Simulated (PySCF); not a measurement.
CH₃AlCl, charge +1, singlet, at a GFN2-xTB geometry (such geometries of metal compounds can be far from the true shape).

The PySCF input:
```python
from pyscf import gto, scf, dft

mol = gto.M(
    atom='''
Al    0.139487   -0.881895    0.772126
C    -0.075549    0.587192   -0.499667
H    -0.906444    1.244871   -0.208559
H    -0.278702    0.196837   -1.506718
H     0.844151    1.187718   -0.540098
Cl    0.384124   -2.374732    2.054854
''',
    basis='aug-cc-pvdz',
    charge=1,
    spin=0,
    verbose=4,
)

mf = dft.RKS(mol)
mf.xc = 'pbe'
mf = mf.density_fit(auxbasis='def2-universal-jkfit')
mf.kernel()
```

**Question.** What does this run give for the HOMO-LUMO gap, Mulliken (on the basis functions themselves) charges in atom order, HOMO energy, total energy, nuclear repulsion energy?

**Answer.** 
```yaml
HOMO-LUMO gap: 5.88 eV
Mulliken (on the basis functions themselves) charges in atom order: Al1 0.32, C2 0.58, H3 -0.05, H4 -0.05, H5 -0.05, Cl6 0.26
HOMO energy: -14.20 eV
total_energy: -741.9374 Eh
nuclear_repulsion_energy: 117.4843 Eh
```

The positive charges on carbon and chlorine are an artefact of Mulliken's analysis with diffuse basis functions. Both atoms are more electronegative than aluminium, so these charges don't show the true polarity of the bonds.
